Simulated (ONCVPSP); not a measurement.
## Building the ONCV potential for Cr (LDA (Perdew-Wang 92), non-relativistic).

ONCVPSP 4.0.1 was run on this input:

```
# ATOM AND REFERENCE CONFIGURATION
# atsym  z   nc   nv     iexc    psfile
  Cr 24.00    5    2  -001012      upf
#
#   n    l    f
    1    0    2.00
    2    0    2.00
    2    1    6.00
    3    0    2.00
    3    1    6.00
    3    2    5.00
    4    0    1.00
#
# PSEUDOPOTENTIAL AND OPTIMIZATION
# lmax
    2
#
#   l,   rc,      ep,       ncon, nbas, qcut
    0    2.95    0.00    4    8    2.70
    1    2.60    0.06    4    8    3.60
    2    1.00    0.00    5    8    9.90
#
# LOCAL POTENTIAL
# lloc, lpopt,  rc(5),   dvloc0
    4    3    1.00    2.00
#
# VANDERBILT-KLEINMAN-BYLANDER PROJECTORs
# l, nproj, debl
    0    2    1.00
    1    2    0.30
    2    2    0.60
#
# MODEL CORE CHARGE
# icmod, fcfact, rcfact
    1    0.60    0.00
#
# LOG DERIVATIVE ANALYSIS
# epsh1, epsh2, depsh
   -2.00    5.00    0.02
#
# OUTPUT GRID
# rlmax, drl
    6.00    0.01
#
# TEST CONFIGURATIONS
# ncnf
    4
# nvcnf
#   n    l    f
    2
    3    2    5.00
    4    0    0.00
#
    2
    3    2    4.00
    4    0    0.00
#
    2
    3    2    3.00
    4    0    0.00
#
    2
    3    2    2.00
    4    0    0.00
#
```

Command:

```bash
oncvpspnr.x < Cr.dat > Cr.out
```

Resulting log (shortened: citation, most of the input echo, consistency checks and plot data are left out):

```
ONCVPSP  (Optimized Norm-Conservinng Vanderbilt PSeudopotential)
scalar-relativistic version 4.0.1

#   n    l    f        energy (Ha)
    1    0    2.00    -2.1388109E+02
    2    0    2.00    -2.4113466E+01
    2    1    6.00    -2.0526316E+01
    3    0    2.00    -2.6490124E+00
    3    1    6.00    -1.6541614E+00
    3    2    5.00    -1.1808421E-01
    4    0    1.00    -1.5051915E-01

Reference configufation results
  iterations    43
  all-electron total energy (Ha)   -1.04202050D+03

Begin loop to  construct optimized pseudo wave functions
and semi-local pseudopoentials for all angular momenta

   Wellstate for l =  0  n =  6
     eigenvalue =   0.8495
     asymptotic potential =   1.3495
     half-point radius =  6.7386

Calculating optimized projector #   1

 for l=   0

    Fraction of norm inside rc  0.411967
    Optimizing pswf for qcut=   2.69 a_B^-1,  ecut=   3.63 Ha
    Residual kinetic energy error=  1.41D-04 Ha

    Energy error per electron        Cutoff
         Ha          eV             Ha
         0.01000     0.27211        1.47
         0.00100     0.02721        2.70
         0.00010     0.00272        4.36
         0.00001     0.00027       17.54

Calculating optimized projector #   2

 for l=   0

    Fraction of norm inside rc  0.147880
    Optimizing pswf for qcut=   2.69 a_B^-1,  ecut=   3.63 Ha
    Residual kinetic energy error=  1.00D-03 Ha

    Energy error per electron        Cutoff
         Ha          eV             Ha
         0.01000     0.27211        2.61
         0.00100     0.02721        3.83
         0.00010     0.00272        7.93
         0.00001     0.00027       20.97

WARNING wellstate: moderately localized bound state found for n= 4 l=  1
WARNING scattering state with energy  0.05000000
WARNING will be used for the first projector

   Wellstate for l =  1  n =  4
     eigenvalue =   0.0500
     asymptotic potential =   0.5500
     half-point radius =  5.2941

   Wellstate for l =  1  n =  5
     eigenvalue =   0.3500
     asymptotic potential =   0.8500
     half-point radius =  7.6624

Calculating optimized projector #   1

 for l=   1

    Fraction of norm inside rc  0.250328
    Optimizing pswf for qcut=   3.60 a_B^-1,  ecut=   6.48 Ha
    Residual kinetic energy error=  8.37D-06 Ha

    Energy error per electron        Cutoff
         Ha          eV             Ha
         0.01000     0.27211        0.84
         0.00100     0.02721        2.59
         0.00010     0.00272        4.12
         0.00001     0.00027        5.98

Calculating optimized projector #   2

 for l=   1

    Fraction of norm inside rc  0.181801
    Optimizing pswf for qcut=   3.60 a_B^-1,  ecut=   6.48 Ha
    Residual kinetic energy error=  3.71D-04 Ha

    Energy error per electron        Cutoff
         Ha          eV             Ha
         0.01000     0.27211        0.98
         0.00100     0.02721        3.02
         0.00010     0.00272       19.05
         0.00001     0.00027       38.02

   Wellstate for l =  2  n =  4
     eigenvalue =   0.4819
     asymptotic potential =   0.9819
     half-point radius =  4.9971

Calculating optimized projector #   1

 for l=   2

    Fraction of norm inside rc  0.367004
    Optimizing pswf for qcut=   9.92 a_B^-1,  ecut=  49.20 Ha
    Residual kinetic energy error=  2.94D-02 Ha

    Energy error per electron        Cutoff
         Ha          eV             Ha
         0.01000     0.27211       85.46
         0.00100     0.02721      198.19
         0.00010     0.00272      231.06
         0.00001     0.00027      258.15

Calculating optimized projector #   2

 for l=   2

    Fraction of norm inside rc  0.084535
    Optimizing pswf for qcut=   9.92 a_B^-1,  ecut=  49.20 Ha
    Residual kinetic energy error=  7.41D-03 Ha

    Energy error per electron        Cutoff
         Ha          eV             Ha
         0.01000     0.27211       47.05
         0.00100     0.02721       72.06
         0.00010     0.00272      265.94
         0.00001     0.00027      305.28

Construct Vanderbilt / Kleinmman-Bylander projectors

B matrix Hermiticity error, ll=   0
   1   2   -9.1143E-09

  Orthonormal projector coefficients  4.9647E+00  3.8141E-01

B matrix Hermiticity error, ll=   1
   1   2    9.8207E-09

  Orthonormal projector coefficients  4.2684E+00  1.1629E+00

B matrix Hermiticity error, ll=   2
   1   2    2.8142E-09

  Orthonormal projector coefficients -1.4026E+02 -1.0185E+01

Model core correction analysis
  based on d2Exc/dn_idn_j

d2excae - all-electron derivatives

   -2.042294D-02   -6.760565D-03
   -6.759304D-03   -1.091484D-02

d2excps - pseudofunction derivatives with no core correction

   -4.501694D-02   -8.641565D-03
   -8.640497D-03   -1.187644D-02

rms 2nd derivative error    1.237807E-02

Polynomial model core charge

d2excps - pseudofunction derivatives with core correction

   -2.778179D-02   -6.899819D-03
   -6.898602D-03   -1.082790D-02

rms 2nd derivative error    3.680998E-03

Pseudoatom total energy  -10.162645

Diagnostic tests using Vanderbilt-Kleinman-Bylander pseudopotentials
  1 or more projectors used as specified by nproj input data

   l    rcore       rmatch      e in        delta e   norm test  slope test

   0   2.9549799   3.0446995  -0.1505191   0.0000000   1.0000000   1.0000001
   0   2.9549799   3.0446995   0.8494809  -0.0000000   1.0000000   1.0000000

   1   2.6061352   2.6852631   0.0500000  -0.0000000   0.9999999   0.9999999
   1   2.6061352   2.6852631   0.3500000   0.0000000   1.0000000   1.0000000

   2   1.0007371   1.0311217  -0.1180842   0.0000000   1.0000000   1.0000000
   2   1.0007371   1.0311217   0.4819158   0.0000000   1.0000000   1.0000000

 Testing for bound ghosts
   n   l    E NL Schr. Eq   E Basis Diag.   E Cutoff

       0                       -1.092038     29.88  WARNING - GHOST(-)
   1   0       -0.150519       -0.148938     29.88

   2   1       -0.039504       -0.016408     44.19

   3   2       -0.118084       -0.054045    343.04

 Testing for highly-localized positive-energy ghosts
       l    <radius>/rc     E Basis Diag.   E Cutoff

       1        0.499989        0.963461     44.19  WARNING - GHOST(+)

       2        0.869388      122.010656    343.04  WARNING - GHOST(+)

Test configuration 0

   n   l     f        eae           eps        diff
   1   0  2.0000 -213.88108693
   2   0  2.0000  -24.11346602
   2   1  6.0000  -20.52631584
   3   0  2.0000   -2.64901239
   3   1  6.0000   -1.65416139
   3   2  5.0000   -0.11808421   -0.11808421    2.51D-09
   4   0  1.0000   -0.15051915   -0.15051915    2.83D-09

    Total energies and differences
      AE_ref= -1.04202050D+03  AE_tst= -1.04202050D+03  dif=  0.00D+00
      PS_ref= -1.01626446D+01  PS_tst= -1.01626446D+01  dif= -1.05D-13
      PSP excitation error=  1.05D-13

Test configuration 1

   n   l     f        eae           eps        diff
   1   0  2.0000 -214.14143322
   2   0  2.0000  -24.36440447
   2   1  6.0000  -20.77813287
   3   0  2.0000   -2.90821321
   3   1  6.0000   -1.91448332
   3   2  5.0000   -0.37549636   -0.37425940    1.24D-03

    Total energies and differences
      AE_ref= -1.04202050D+03  AE_tst= -1.04176298D+03  dif=  2.58D-01
      PS_ref= -1.01626446D+01  PS_tst= -9.90443045D+00  dif=  2.58D-01
      PSP excitation error= -6.93D-04

Test configuration 2

   n   l     f        eae           eps        diff
   1   0  2.0000 -214.67036503
   2   0  2.0000  -24.90892898
   2   1  6.0000  -21.32096469
   3   0  2.0000   -3.43070770
   3   1  6.0000   -2.43102043
   3   2  4.0000   -0.85578995   -0.86566365   -9.87D-03

    Total energies and differences
      AE_ref= -1.04202050D+03  AE_tst= -1.04115870D+03  dif=  8.62D-01
      PS_ref= -1.01626446D+01  PS_tst= -9.29760763D+00  dif=  8.65D-01
      PSP excitation error= -3.23D-03

Test configuration 3

psatom: WARNING lschvkbb convergence error n,l,iter=   3   2   3
ea(ii),et,emin,emax -1.180842E-01 -1.298926E-01 -1.298926E-01 -1.298926E-01
run_config: WARNING for fully non-local PS atom, stg. 1
 WARNING no output for configuration 4

Test configuration 4

psatom: WARNING lschvkbb convergence error n,l,iter=   3   2   3
ea(ii),et,emin,emax -1.180842E-01 -1.298926E-01 -1.298926E-01 -1.298926E-01
run_config: WARNING for fully non-local PS atom, stg. 1
 WARNING no output for configuration 5
```

oncvpspnr.x prints “scalar-relativistic version” in its banner although the run is non-relativistic.

Note: ghosts flagged at negative energy: s at -29.7 eV; GHOST(+) flagged for p at 26.2 eV. A true bound ghost makes a file unfit for plane-wave use.

The run took about 3.6 s on one core of a shared server CPU.
